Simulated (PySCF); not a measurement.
Molecule: `C(C)Br`, C$_{2}$H$_{5}$Br.

Geometry:
```json
{"atom": "C1", "x (Å)": "-0.771", "y (Å)": "0.170", "z (Å)": "0.037"}
{"atom": "C2", "x (Å)": "0.643", "y (Å)": "-0.347", "z (Å)": "-0.056"}
{"atom": "Br3", "x (Å)": "1.950", "y (Å)": "1.098", "z (Å)": "-0.072"}
{"atom": "H4", "x (Å)": "-1.020", "y (Å)": "0.812", "z (Å)": "-0.820"}
{"atom": "H5", "x (Å)": "-1.474", "y (Å)": "-0.679", "z (Å)": "0.047"}
{"atom": "H6", "x (Å)": "-0.924", "y (Å)": "0.752", "z (Å)": "0.958"}
{"atom": "H7", "x (Å)": "0.820", "y (Å)": "-0.914", "z (Å)": "-0.979"}
{"atom": "H8", "x (Å)": "0.913", "y (Å)": "-0.979", "z (Å)": "0.801"}
```

Geometry PBE0-D3(BJ)/def2-SVP throughout; GIAO in PySCF 2.14.0 with density-fitted response routines, gas phase, one conformer, non-relativistic; equivalent atoms averaged; functional PBE0.

Q: How do the absolute shieldings σ depend on the basis set? (ppm; last column core-seconds on shared hosts with different chips, so compare them loosely)

A: 
| basis set | functions | C2 | C1 | Br3 | H7/H8 | H4/H5/H6 | core-s |
| --- | --- | --- | --- | --- | --- | --- | --- |
| STO-3G | 33 | 200.6 | 214.2 | 2709.7 | 31.17 | 31.65 | 1.8 |
| pcSseg-0 | 53 | 158.8 | 171.9 | 2315.2 | 30.05 | 31.39 | 5.2 |
| 6-31G | 55 | 166.2 | 178.9 | 2403.3 | 29.50 | 31.12 | 3.5 |
| 6-31G* | 70 | 158.8 | 173.9 | 2383.8 | 28.72 | 30.55 | 4.2 |
| cc-pVDZ | 80 | 158.6 | 175.7 | 2370.1 | 28.11 | 29.95 | 4.8 |
| def2-SVP | 85 | 158.5 | 174.5 | 2347.4 | 28.29 | 30.08 | 4.6 |
| pcSseg-1 | 100 | 145.9 | 162.8 | 2289.6 | 27.96 | 29.81 | 5.1 |
| aug-cc-pVDZ | 127 | 155.6 | 174.3 | 2376.0 | 27.98 | 29.88 | 15 |
| def2-TZVP | 140 | 147.4 | 165.1 | 2333.6 | 28.15 | 30.07 | 8.5 |
| cc-pVTZ | 173 | 148.6 | 166.1 | 2341.5 | 27.95 | 29.86 | 23 |
| pcSseg-2 | 205 | 144.1 | 162.0 | 2290.5 | 27.85 | 29.80 | 12 |

Q: Which nucleus moves most, in ppm?

A: Br3 (bromine bonded to C): from 2289.6 ppm with pcSseg-1 to 2709.7 ppm with STO-3G. The smallest spread is 1.85 ppm, at H4/H5/H6. Proton shifts span only some 12 ppm, so a few tenths of a ppm matter as much there as several ppm in carbon.

Q: Taking the largest basis, pcSseg-2 (205 functions), as the yardstick, rank the others by their worst heavy-atom deviation.

A: pcSseg-1 1.8 ppm (100 functions), pcSseg-0 24.7 ppm (53 functions), def2-TZVP 43.1 ppm (140 functions), cc-pVTZ 51.0 ppm (173 functions), def2-SVP 56.9 ppm (85 functions), cc-pVDZ 79.6 ppm (80 functions), aug-cc-pVDZ 85.5 ppm (127 functions), 6-31G* 93.3 ppm (70 functions), 6-31G 112.8 ppm (55 functions), STO-3G 419.2 ppm (33 functions).

Relativistic effects, spin–orbit coupling among them, are left out; they matter for Br and for the light atoms bonded to it.

A small basis that lands close on one nucleus may do so by chance; judge by the trend and by all nuclei.

Hardware for the timed runs behind this: one thread of Arm Neoverse V1 or Arm Neoverse V2 (where recorded). Some machines were shared with other jobs.
